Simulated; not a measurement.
Reactions of Cl2H2SSn, SMILES `[SH][SnH]([Cl])[Cl]`.

Isolated molecules relaxed with PBE0-D4/def2-TZVP; ΔE leaves out vibrations. CCSD(T)/CBS adds triple-zeta CCSD(T) − MP2 to the extrapolated MP2 energy (def2 sets, frozen cores). This one scheme is used for every species. Functionals use def2-TZVPP. Open shells (•) are unrestricted, without spin–orbit coupling. Elements past krypton have def2 core potentials. For Ge, In, Se, Sn outer-core shells are correlated without core-valence functions, which leaves a few kJ/mol of doubt a bond. Scalar relativity is left out up to krypton. One conformer a species, not always the lowest.

```json
{"reaction": "`[SH][SnH]([Cl])[Cl]` + `C[BH][InH2]` → `[SH][SnH2][Cl]` + `C[B](Cl)[InH2]`", "PBE0-D4 (kJ/mol)": "-19", "CCSD(T)/CBS(def2) (kJ/mol)": "-14"}
{"reaction": "`[SH][SnH]([Cl])[Cl]` + H–F → `[F][SnH]([Cl])[Cl]` + H₂S", "PBE0-D4 (kJ/mol)": "16", "CCSD(T)/CBS(def2) (kJ/mol)": "13"}
{"reaction": "`[SH][SnH]([Cl])[Cl]` + `[SiH3]`• → `[SH][Sn]([Cl])[Cl]`• + SiH₄", "PBE0-D4 (kJ/mol)": "-102", "CCSD(T)/CBS(def2) (kJ/mol)": "-96"}
{"reaction": "`[SH][SnH]([Cl])[Cl]` + `ClB(Cl)[SeH]` → `[SH][Sn]([Cl])([Cl])[Cl]` + `ClB[SeH]`", "PBE0-D4 (kJ/mol)": "-6", "CCSD(T)/CBS(def2) (kJ/mol)": "-13"}
{"reaction": "`[SH][SnH]([Cl])[Cl]` + `C[O][GeH2][SeH]` → `[Cl][SnH]([Cl])[SeH]` + `C[O][GeH2][SH]`", "PBE0-D4 (kJ/mol)": "-7", "CCSD(T)/CBS(def2) (kJ/mol)": "-8"}
{"reaction": "`[SH][SnH]([Cl])[Cl]` + H₂O → `[OH][SnH]([Cl])[Cl]` + H₂S", "PBE0-D4 (kJ/mol)": "42", "CCSD(T)/CBS(def2) (kJ/mol)": "37"}
{"reaction": "`[SH][SnH]([Cl])[Cl]` + `[CH3]`• → `[SH][Sn]([Cl])[Cl]`• + CH₄", "PBE0-D4 (kJ/mol)": "-176", "CCSD(T)/CBS(def2) (kJ/mol)": "-162"}
```

Largest T1 diagnostic: 0.016, for `[SH][Sn]([Cl])[Cl]`•.

Wall-clock times of runs on species here (2 to 10 atoms): PBE0-D4/def2-TZVPP single point (20 runs), 0.15 to 12 s each on 2 to 4 threads; PBE0-D4/def2-TZVP vibrational analysis (17 runs), 0.8 s to 2.1 min each on 2 to 4 threads, plus one NVIDIA H100 GPU for 2 of the runs. They ran on AMD EPYC 7R13 or Arm Neoverse V2 (where recorded). Some hosts and some GPUs were shared, and the program was a development build.
